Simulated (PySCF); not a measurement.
**MAs for M along the halogens**

PBE0 with double-zeta basis sets in PySCF, for the lowest determinant that a PBE0 search found; no spin–orbit coupling. De refers to high-spin ground-configuration atoms. A positive dipole means M(−)As(+).

```csv
M,basis,state (unpaired electrons),Re (Å),ωe (cm⁻¹),De (eV),μ (D)
F,def2-SVP,triplet (π ↑↑),1.750,705,4.05,1.75
I,def2-SVP,triplet (π ↑↑),2.500,260,2.39,0.65
At,def2-SVP,triplet (π ↑↑),2.597,229,2.16,0.22
```

The shortest bond is that of AsF (1.750 Å), the longest that of AsAt (2.597 Å).

Down a group the atoms grow and get heavier, so bonds lengthen and wavenumbers fall; this series shows no clear exception.

Spin–orbit coupling is left out, which matters for elements this heavy, above all for dissociation energies. States were picked by a PBE0 search and need not be the measured ground states.
